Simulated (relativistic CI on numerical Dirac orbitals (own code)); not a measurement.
**Hs⁴¹⁺: computed level list**

Calculated at this level of theory: Dirac-Coulomb-Breit CI, orbitals from a KLI potential per configuration, a model potential for QED, unscaled Slater integrals (own radial code, finite nucleus).

CI space (outside the closed core [Kr] 4d10): 4f14 5s2 5p5, 4f14 5s 5p6, 4f14 5s2 5p4 5d, 4f14 5s2 5p4 5f, 4f14 5s 5p5 5d, 4f14 5s2 5p4 5g, 4f14 5s 5p5 5f, 4f14 5s2 5p3 5d 5f, 4f14 5s 5p5 5g, 4f14 5s2 5p4 6s, 4f13 5s2 5p6, 4f14 5p6 5d, 4f14 5s 5p4 5d2, 4f14 5s2 5p4 6p, 4f14 5p6 5f, 4f14 5s2 5p3 5f 6s, 4f14 5p6 6s, 4f14 5s 5p4 5d 6s, 4f14 5s2 5p4 6d, 4f14 5s 5p5 6s, 4f13 5s2 5p5 5d, 4f14 5s2 5p3 5f 5g, 4f14 5p6 5g, 4f14 5s 5p4 5d 5g, 4f14 5p5 5d2, 4f14 5p4 5d3, 4f14 5p4 5d2 5f, 4f14 5p4 5d2 5g, 4f14 5s2 5p3 5d 6s, 4f14 5s2 5p2 5d2 6s, 4f14 5s2 5p2 5d 5f 6s, 4f14 5s 5p3 5d2 6s, 4f14 5s2 5p2 5d 5g 6s, 4f14 5s 5p3 5d 5f 6s, 4f14 5s2 5p3 6s2, 4f14 5s2 5p2 5d 6s2, 4f14 5s2 5p2 5f 6s2, 4f14 5s 5p3 5d 6s2, 4f14 5s2 5p2 5g 6s2, 4f14 5s 5p3 5f 6s2. Double excitations out of closed p, d and f shells are left out; levels of such configurations are missing from the list, as are those of other unlisted configurations, and high levels can miss mixing partners. These lack a partner that the ground configuration has and come out too high: 4f14 5s2 5p4 6s, 4f13 5s2 5p6, 4f14 5s2 5p4 6p, 4f14 5s2 5p4 6d, 4f13 5s2 5p5 5d.

The lowest level is 4f14 5s2 5p5 2P°_3/2, with 100 % of that term; Hund's rules for 4f14 5s2 5p5 give 2P° with J = 3/2, in agreement.

```
No.   Configuration  Term     J   E (eV)    %    Next component (%)      jj configuration (%)
  1    4f14 5s2 5p5   2P°   3/2    0.000  100                                   5p3/2^3 (100)
  2      5p4(3P) 5d    4D   3/2  148.660   34                 33 2D        5p3/2^2 5d3/2 (99)
  3      5p4(3P) 5d    4D   5/2  151.377   36                 24 2F        5p3/2^2 5d3/2 (97)
  4      5p4(3P) 5d    4P   1/2  151.656   50                 28 2P        5p3/2^2 5d3/2 (98)
  5      5p4(3P) 5d    2F   7/2  152.883   36                 29 2G        5p3/2^2 5d3/2 (99)
  6      5p4(1S) 5d    2D   3/2  160.576   66                 18 4F        5p3/2^2 5d3/2 (98)
  7      5p4(1D) 5d    2F   7/2  183.719   49                 41 4D        5p3/2^2 5d5/2 (99)
  8      5p4(3P) 5d    4F   9/2  184.668   68                 32 2G       5p3/2^2 5d5/2 (100)
  9      5p4(3P) 5d    2P   1/2  188.270   58                 22 2S        5p3/2^2 5d5/2 (97)
 10      5p4(1S) 5d    2D   5/2  195.666   55                 22 4P        5p3/2^2 5d5/2 (99)
 11      5p4(3P) 5d    2P   3/2  201.013   42                 33 2D        5p3/2^2 5d5/2 (97)
 12    4f14 5s2 5p5   2P°   1/2  203.413  100                             5p1/2 5p3/2^4 (100)
 13      5p4(3P) 5d    2D   5/2  204.577   60                 16 4D        5p3/2^2 5d5/2 (96)
 14     4f14 5s 5p6    2S   1/2  310.490   90  4 4f14 5s2 5p4 5d 4P                   5s (90)
 15      5p4(3P) 5d    4D   1/2  348.013   81                 15 2P  5p1/2 5p3/2^3 5d3/2 (98)
 16      5p4(3P) 5d    4F   3/2  352.164   34                 32 4D  5p1/2 5p3/2^3 5d3/2 (97)
 17      5p4(3P) 5d    4F   5/2  354.992   49                 37 2F  5p1/2 5p3/2^3 5d3/2 (99)
 18      5p4(1D) 5d    2G   7/2  356.013   59                 25 2F  5p1/2 5p3/2^3 5d3/2 (99)
 19      5p4(3P) 5d    2D   5/2  368.556   46                 28 2F  5p1/2 5p3/2^3 5d3/2 (98)
 20      5p4(1D) 5d    2S   1/2  368.896   33                 30 2P  5p1/2 5p3/2^3 5d3/2 (92)
 21      5p4(1D) 5d    2P   3/2  369.096   41                 27 2D  5p1/2 5p3/2^3 5d3/2 (97)
 22      5p4(1D) 5f   2F°   5/2  382.662   41                39 4F°        5p3/2^2 5f5/2 (98)
 23      5p4(1D) 5f   2D°   3/2  384.067   40                35 4D°        5p3/2^2 5f5/2 (96)
 24      5p4(3P) 5d    4D   7/2  384.848   46                 38 4F  5p1/2 5p3/2^3 5d5/2 (99)
 25      5p4(3P) 5f   4F°   7/2  385.461   42                22 2G°        5p3/2^2 5f5/2 (87)
 26      5p4(3P) 5f   4D°   1/2  386.668   66                32 2P°        5p3/2^2 5f5/2 (98)
 27      5p4(3P) 5f   2G°   9/2  387.613   34                31 4G°        5p3/2^2 5f5/2 (98)
 28      5p4(3P) 5d    2P   3/2  387.855   50                 20 4P  5p1/2 5p3/2^3 5d5/2 (99)
 29      5p4(3P) 5d    2F   5/2  389.434   46                 19 4P  5p1/2 5p3/2^3 5d5/2 (99)
 30      5p4(1D) 5d    2G   9/2  389.778   67                 32 4F  5p1/2 5p3/2^3 5d5/2 (99)
 31      5p4(1D) 5d    2D   5/2  391.892   52                 31 4P  5p1/2 5p3/2^3 5d5/2 (99)
 32      5p4(1D) 5f   2G°   9/2  393.768   51                38 4F°        5p3/2^2 5f7/2 (97)
 33      5p4(1S) 5f   2F°   5/2  394.171   57                19 4D°        5p3/2^2 5f5/2 (83)
 34      5p4(3P) 5f   4G°  11/2  394.925   67                33 2H°       5p3/2^2 5f7/2 (100)
 35      5p4(1D) 5d    2F   7/2  395.054   74                 14 4F  5p1/2 5p3/2^3 5d5/2 (99)
 36      5p4(3P) 5f   2D°   3/2  398.127   45                31 2P°        5p3/2^2 5f7/2 (97)
 37      5p4(3P) 5f   2F°   7/2  402.062   57                23 2G°        5p3/2^2 5f7/2 (88)
 38      5p4(3P) 5f   2D°   5/2  403.799   46                34 2F°        5p3/2^2 5f7/2 (83)
 39      5p4(1S) 5f   2F°   7/2  405.338   64                15 4D°        5p3/2^2 5f7/2 (98)
 40      5p4(3P) 5d    2D   3/2  409.443   65                 15 2P  5p1/2 5p3/2^3 5d5/2 (95)
 41      5p4(3P) 5d    2P   1/2  413.127   65                 30 2S  5p1/2 5p3/2^3 5d5/2 (94)
 42  4f14 5s 5p5 5d   4P°   1/2  458.798   90                 8 4D°     5s 5p3/2^3 5d3/2 (99)
 43  4f14 5s 5p5 5d   4P°   3/2  463.522   56                34 4D°     5s 5p3/2^3 5d3/2 (96)
 44  4f14 5s 5p5 5d   4D°   5/2  466.988   43                26 4F°     5s 5p3/2^3 5d3/2 (97)
 45      5p4(3P) 6s    4P   5/2  467.458   68                 32 2D           5p3/2^2 6s (99)
```

Energies count from the lowest computed level; ° marks odd parity. Percentages are summed over parent terms; the parents shown are those of the largest component, closed shells are left out there. Filled j subshells are mostly left out of the jj labels.

The mean weight of the leading LS term, summed over parents, in these 45 levels is 56 %, and that of the leading jj configuration (from the same eigenvectors) 97 %, so jj coupling describes them better and the LS labels are nominal.

At this charge energies of transitions that change n are usually good to better than 1 %, and those within a shell (Δn = 0) to a few per cent.

LS names give the leading component of a level, which can be under half, so a name can repeat, a term be missing and a line seem to break the LS rules.

Timing: the calculation behind this took 14 s of wall time on one thread of Intel Xeon Platinum 8488C (Sapphire Rapids). The host was shared with other jobs.
